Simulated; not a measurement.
Rn III, 84 electrons, occupied as [Xe] 4f14 5d9 6s2 6p4 5f1 (not the ground configuration). Method: Dirac Kohn-Sham, XLYP, spin-unpolarised, spherical densities, finite nucleus; open shells fill j = l - 1/2 first; Fermi nuclear charge, rms radius 5.6915 fm; computed with a radial shooting solver on a logarithmic mesh with Libxc functionals.

Unscreened Slater integrals over Kohn-Sham orbitals (eV). Large and small components are both included. Empty in this configuration: 5f7/2.

| integral | value |
|---|---|
| F0(5f5/2,5f5/2) | 8.8678 |
| F2(5f5/2,5f5/2) | 3.9881 |
| F4(5f5/2,5f5/2) | 2.4683 |
| F0(5f5/2,6p3/2) | 9.7346 |
| F2(5f5/2,6p3/2) | 4.6479 |
| G2(5f5/2,6p3/2) | 3.9529 |
| G4(5f5/2,6p3/2) | 2.7062 |
| F0(5f5/2,6p1/2) | 10.216 |
| G2(5f5/2,6p1/2) | 4.1350 |
| F0(5f5/2,6s1/2) | 10.733 |
| G3(5f5/2,6s1/2) | 3.3540 |
| F0(5f5/2,5f7/2) | 8.7250 |
| F2(5f5/2,5f7/2) | 3.9216 |
| F4(5f5/2,5f7/2) | 2.4263 |
| G2(5f5/2,5f7/2) | 3.9198 |
| G4(5f5/2,5f7/2) | 2.4256 |
| G6(5f5/2,5f7/2) | 1.7357 |
| F0(6p3/2,6p3/2) | 10.879 |
| F2(6p3/2,6p3/2) | 5.9507 |
| F0(6p3/2,6p1/2) | 11.442 |
| G2(6p3/2,6p1/2) | 6.0153 |
| F0(6p3/2,6s1/2) | 12.019 |
| G1(6p3/2,6s1/2) | 7.1957 |
| F0(6p3/2,5f7/2) | 9.5659 |
| F2(6p3/2,5f7/2) | 4.5560 |
| G2(6p3/2,5f7/2) | 3.8860 |
| G4(6p3/2,5f7/2) | 2.6543 |
| F0(6p1/2,6p1/2) | 12.145 |
| F0(6p1/2,6s1/2) | 12.885 |
| G1(6p1/2,6s1/2) | 8.7537 |
| F0(6p1/2,5f7/2) | 10.021 |
| G4(6p1/2,5f7/2) | 2.7344 |
| F0(6s1/2,6s1/2) | 13.828 |
| F0(6s1/2,5f7/2) | 10.507 |
| G3(6s1/2,5f7/2) | 3.2314 |
| F0(5f7/2,5f7/2) | 8.5884 |
| F2(5f7/2,5f7/2) | 3.8615 |
| F4(5f7/2,5f7/2) | 2.3890 |
| F6(5f7/2,5f7/2) | 1.7093 |

The calculation behind this took 0.18 s of wall time on one thread (processor not recorded).
